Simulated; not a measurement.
Er III, configuration [Xe] 4f12.

Method: non-relativistic Kohn-Sham, SCAN, spin-polarised, spherical densities, point nucleus; open shells are filled with parallel spins first (spin-orbit coupling, left out, can overturn this in heavy ions); meta-GGA in the generalised Kohn-Sham scheme; relativity is left out, which matters for an element this heavy; computed with a radial shooting solver on a logarithmic mesh with Libxc functionals.

Energy parts (eV):
total: -340202.03
kinetic: 340106.01
electron-nucleus: -808360.85
Hartree: 135309.68
exchange-correlation: -7256.87

Orbitals (lengths in bohr, moments of r in powers of bohr; r(90%) holds 90 % of the orbital's charge):
[
 {"orbital": "1s up", "occ.": "1", "eigenvalue (eV)": "-53511.41", "<1/r>": "67.45", "<r^2>": "0.0006645", "r(90%)": "0.0396"},
 {"orbital": "1s down", "occ.": "1", "eigenvalue (eV)": "-53511.41", "<1/r>": "67.45", "<r^2>": "0.0006645", "r(90%)": "0.0396"},
 {"orbital": "2s up", "occ.": "1", "eigenvalue (eV)": "-8658.211", "<1/r>": "15.76", "<r^2>": "0.01048", "r(90%)": "0.145"},
 {"orbital": "2s down", "occ.": "1", "eigenvalue (eV)": "-8658.133", "<1/r>": "15.76", "<r^2>": "0.01048", "r(90%)": "0.145"},
 {"orbital": "2p up", "occ.": "3", "eigenvalue (eV)": "-8260.012", "<1/r>": "15.77", "<r^2>": "0.007784", "r(90%)": "0.129"},
 {"orbital": "2p down", "occ.": "3", "eigenvalue (eV)": "-8259.964", "<1/r>": "15.77", "<r^2>": "0.007784", "r(90%)": "0.129"},
 {"orbital": "3s up", "occ.": "1", "eigenvalue (eV)": "-1945.644", "<1/r>": "6.003", "<r^2>": "0.06680", "r(90%)": "0.353"},
 {"orbital": "3s down", "occ.": "1", "eigenvalue (eV)": "-1944.387", "<1/r>": "6.006", "<r^2>": "0.06675", "r(90%)": "0.353"},
 {"orbital": "3p up", "occ.": "3", "eigenvalue (eV)": "-1764.077", "<1/r>": "5.935", "<r^2>": "0.06232", "r(90%)": "0.346"},
 {"orbital": "3p down", "occ.": "3", "eigenvalue (eV)": "-1762.910", "<1/r>": "5.938", "<r^2>": "0.06227", "r(90%)": "0.346"},
 {"orbital": "3d up", "occ.": "5", "eigenvalue (eV)": "-1427.307", "<1/r>": "5.836", "<r^2>": "0.04932", "r(90%)": "0.318"},
 {"orbital": "3d down", "occ.": "5", "eigenvalue (eV)": "-1426.409", "<1/r>": "5.839", "<r^2>": "0.04927", "r(90%)": "0.318"},
 {"orbital": "4s up", "occ.": "1", "eigenvalue (eV)": "-388.9711", "<1/r>": "2.560", "<r^2>": "0.3349", "r(90%)": "0.781"},
 {"orbital": "4s down", "occ.": "1", "eigenvalue (eV)": "-386.7488", "<1/r>": "2.558", "<r^2>": "0.3352", "r(90%)": "0.782"},
 {"orbital": "4p up", "occ.": "3", "eigenvalue (eV)": "-315.5312", "<1/r>": "2.462", "<r^2>": "0.3523", "r(90%)": "0.809"},
 {"orbital": "4p down", "occ.": "3", "eigenvalue (eV)": "-313.2834", "<1/r>": "2.460", "<r^2>": "0.3528", "r(90%)": "0.809"},
 {"orbital": "4d up", "occ.": "5", "eigenvalue (eV)": "-184.3138", "<1/r>": "2.252", "<r^2>": "0.3985", "r(90%)": "0.880"},
 {"orbital": "4d down", "occ.": "5", "eigenvalue (eV)": "-182.0229", "<1/r>": "2.249", "<r^2>": "0.3996", "r(90%)": "0.882"},
 {"orbital": "4f up", "occ.": "7", "eigenvalue (eV)": "-21.9568", "<1/r>": "1.711", "<r^2>": "0.7876", "r(90%)": "1.33"},
 {"orbital": "4f down", "occ.": "5", "eigenvalue (eV)": "-19.8182", "<1/r>": "1.693", "<r^2>": "0.8287", "r(90%)": "1.37"},
 {"orbital": "5s up", "occ.": "1", "eigenvalue (eV)": "-59.0044", "<1/r>": "0.9657", "<r^2>": "2.059", "r(90%)": "1.96"},
 {"orbital": "5s down", "occ.": "1", "eigenvalue (eV)": "-58.5593", "<1/r>": "0.9566", "<r^2>": "2.090", "r(90%)": "1.97"},
 {"orbital": "5p up", "occ.": "3", "eigenvalue (eV)": "-39.7160", "<1/r>": "0.8471", "<r^2>": "2.651", "r(90%)": "2.25"},
 {"orbital": "5p down", "occ.": "3", "eigenvalue (eV)": "-39.3676", "<1/r>": "0.8401", "<r^2>": "2.684", "r(90%)": "2.26"}
]

The highest occupied level is 4f down at -19.818 eV. Virial ratio -V/T = 2.00028.

Cost: the calculation behind this needed 0.16 s on one thread (processor not recorded).
